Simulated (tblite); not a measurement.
C7H13OP.
SMILES with atom numbers: `[O:1]=[P@:2]12[CH2:3][CH2:4][CH2:5][C@H:6]1[CH2:7][CH2:8][CH2:9]2` (hydrogens: H10, H11 on C3; H12, H13 on C4; H14, H15 on C5; H16 on C6; H17, H18 on C7; H19, H20 on C8; H21, H22 on C9)

Computed geometry: GFN2-xTB, gas phase.

Task: Give the optimised bond lengths and angles.

Result: 
| bond | length (Å) |
| --- | --- |
| O1=P2 | 1.468 |
| P2–C3, P2–C9 | 1.844 |
| C3–C4, C8–C9 | 1.525 |
| C4–C5, C7–C8 | 1.530 |
| C5–C6, C6–C7 | 1.530 |
| P2–C6 | 1.855 |
| C3–H10, C9–H21 | 1.091 |
| C3–H11, C9–H22 | 1.090 |
| C4–H12, C8–H20 | 1.092 |
| C4–H13, C8–H19 | 1.092 |
| C5–H14, C7–H18 | 1.092 |
| C5–H15, C7–H17 | 1.092 |
| C6–H16 | 1.093 |

Bonds in one row agree within 0.01 Å and their mean is given. A selection of angles:
| angle | degrees |
| --- | --- |
| O1–P2–C3 | 116.7 |
| O1–P2–C6 | 119.2 |
| O1–P2–C9 | 116.0 |
| C3–P2–C6 | 95.5 |
| C3–P2–C9 | 110.5 |
| P2–C3–C4 | 104.4 |
| C3–C4–C5 | 107.2 |
| C4–C5–C6 | 107.9 |
| C5–C6–C7 | 114.5 |
| P2–C6–C5 | 104.5 |
| P2–C9–C8 | 101.6 |

Torsions: O1–P2–C3–C4 -143° (anticlinal); P2–C3–C4–C5 39° (synclinal); C3–C4–C5–C6 -49° (synclinal); C4–C5–C6–C7 -80° (synclinal); C5–C6–C7–C8 142° (anticlinal); C6–C7–C8–C9 -50° (synclinal); C7–C8–C9–P2 47° (synclinal); O1–P2–C6–C5 115° (anticlinal); O1–P2–C9–C8 100° (anticlinal).

The 5-membered ring P2–C3–C4–C5–C6 has internal angles of 95.5° to 107.9° (sum 520°, against 540° for a flat polygon); it is puckered, 0.19 Å rms from its mean plane, widest ring torsion 49°. Of the pairs four or more bonds apart, H12···H18 is among the closest relative to their van der Waals radii: 2.30 Å, 96 % of the sum of Bondi's values. P2 (phosphoryl phosphorus) has angles from 95.4° to 119.2°. The 5-membered ring P2–C6–C7–C8–C9 has internal angles of 95.4° to 107.6° (sum 517°, against 540° for a flat polygon); it is puckered, 0.21 Å rms from its mean plane, widest ring torsion 50°.

Point group: C1 (no symmetry element, even within 0.4 Å). Its GFN2-xTB frequencies are all real (lowest 88 cm⁻¹). The numbers are those of one conformer.

Wall-clock times with 22 atoms in the input: GFN2-xTB geometry optimisation, 0.97 s; GFN2-xTB harmonic vibrations run, 1 s. They ran on one thread of Arm Neoverse V1. The times give a sense of scale, and aren't a controlled comparison. The hosts were shared, so the times are rough.
